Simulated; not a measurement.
Reactions of FH8NSi3 (`F[SiH2]N[SiH2][SiH3]`).

Isolated molecules relaxed with PBE0-D4/def2-TZVP; ΔE leaves out vibrations. CCSD(T)/CBS is the MP2 limit (def2-TZVPP, def2-QZVPP) plus CCSD(T) − MP2 in def2-TZVPP, frozen cores. This one scheme is used for every species. Functionals use def2-TZVPP. def2 core potentials past Kr. For Sb outer-core shells are correlated without core-valence functions, which leaves a few kJ/mol of doubt a bond. One conformer a species, not always the lowest.

```csv
reaction,HF/CBS(def2) (kJ/mol),r2SCAN-D4 (kJ/mol),ωB97X-V (kJ/mol),PBE-D4 (kJ/mol),CCSD(T)/CBS(def2) (kJ/mol)
`F[SiH2]N[SiH2][SiH3]` → `N[SiH2][SiH](F)[SiH3]`,109,86,90,71,95
`F[SiH2]N[SiH2][SiH3]` + CH₃OH → `CO[SiH2]N[SiH2]F` + SiH₄,-135,-109,-111,-89,-112
`F[SiH2]N[SiH2][SiH3]` + `[SbH3]` → `[SiH3][SbH2]` + `F[SiH2]N[SiH3]`,-42,-34,-34,-30,-40
`F[SiH2]N[SiH2][SiH3]` + `CN[SiH2]Cl` → `CN([SiH2]F)[SiH2]Cl` + `N[SiH2][SiH3]`,16,10,9,9,8
`F[SiH2]N[SiH2][SiH3]` + `CC(C)S` → `CC(C)S[SiH3]` + `F[SiH2]N[SiH3]`,-63,-55,-55,-47,-59
`F[SiH2]N[SiH2][SiH3]` + `CBO` → `CBO[SiH2]F` + `N[SiH2][SiH3]`,-38,-22,-23,-15,-23
`F[SiH2]N[SiH2][SiH3]` + HCl → `F[SiH2]N[SiH2]Cl` + SiH₄,-132,-111,-112,-97,-113
`F[SiH2]N[SiH2][SiH3]` + `B[SiH2]C=O` → `O=C[SiH2][SiH2][SiH3]` + `BN[SiH2]F`,-101,-121,-119,-127,-119
`F[SiH2]N[SiH2][SiH3]` + `BO[SiH2]B` → `B[SiH2]O[SiH2]F` + `BN[SiH2][SiH3]`,-52,-51,-49,-47,-50
`F[SiH2]N[SiH2][SiH3]` → `F[SiH2]N([SiH3])[SiH3]`,-67,-49,-53,-35,-57
```

Largest T1 diagnostic: 0.016, for `B[SiH2]C=O`.

Wall times of runs on species here (2 to 15 atoms): PBE-D4/def2-TZVPP single point (24 runs), 0.25 to 6 s each on 2 to 4 threads, plus one NVIDIA H100 GPU for 3 of the runs; PBE0-D4/def2-TZVP vibrational analysis (15 runs), 1.5 s to 3.6 min each on 2 to 4 threads, plus one NVIDIA H100 GPU for one of the runs. They ran on various AMD EPYC and Arm Neoverse processors (where recorded). Some hosts and some GPUs were shared, so the times are rough. The program was a development build.
